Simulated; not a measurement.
Isolated molecules relaxed with PBE0-D4/def2-TZVP; ΔE leaves out vibrations. CCSD(T)/CBS is the MP2 limit (def2-TZVPP, def2-QZVPP) plus CCSD(T) − MP2 in def2-TZVPP, frozen cores. Double bonds are as drawn, so ΔE can hold a change between cis and trans. DFT in def2-TZVPP. Elements past krypton have def2 core potentials. For Sn outer-core shells are correlated without core-valence functions, which leaves a few kJ/mol of doubt a bond. Each species was taken in one conformer, which may not be the lowest.

`[F][SnH]([SiH3])[Cl]` + `C/N=C/NC` → `C[NH][SnH]([F])[Cl]` + `C/N=C\[SiH3]`  (formal exchange of groups at the Sn–Si bond)

```
             level  ΔE (kJ/mol)
            PBE-D4         77.8
      CAM-B3LYP-D4         69.4
            B2PLYP         64.8
          PBE-QIDH         70.2
           r2SCAN0         75.8
RPA@PBE/def2-TZVPP         49.1
      MP2/def2-SVP         70.1
  CCSD(T)/def2-SVP         70.7
```

**Question.** What does CCSD(T)/CBS give? (An estimate is asked.)

**Answer.** The program gave: +52.2 kJ/mol. The listed levels differ from it by 25.6, 17.2, 12.6, 18.0, 23.6, -3.1, 17.9, 18.5 kJ/mol.

Largest T1 diagnostic among the species: 0.013.

Leaving LDA and LC-ωPBE aside and taking each functional with its dispersion term where it has one, the values, not all of them listed here, spread over 15.8 kJ/mol, from ωB97M-V to PBE0-D4. LDA lies +13.3 kJ/mol from PBE without D4. The D4 term adds −4.7 kJ/mol with B3LYP and −2.4 kJ/mol with PBE0; it sums over pairs of atoms, weighted by their polarisabilities, and B3LYP, whose exchange is more repulsive, gets the larger term.

B3LYP here is the variant with VWN-RPA as its local correlation; programs differ in this.

CCSD(T)/CBS has its own doubt, a few kJ/mol and more with outer-core shells, so smaller differences from it don't rank the levels.

Wall-clock times of runs on species here (8 to 13 atoms): PBE-D4/def2-TZVPP single point (4 runs), 1.2 to 3.6 s each; PBE0-D4/def2-TZVPP single point (4 runs), 1.6 to 3.8 s each; B3LYP-D4/def2-TZVPP single point (4 runs), 2.5 to 6.5 s each; wB97M-V/def2-TZVPP single point (4 runs), 5.5 to 17 s each; PBE0-D4/def2-TZVP relaxation (4 runs), 12 to 48 s each; CCSD(T)/def2-TZVPP single point (4 runs), 47 s to 8.3 min each. They ran on 2 to 4 threads of various AMD EPYC, Arm Neoverse and Intel Xeon processors (where recorded). Some hosts were shared with other jobs. The program was a development build.
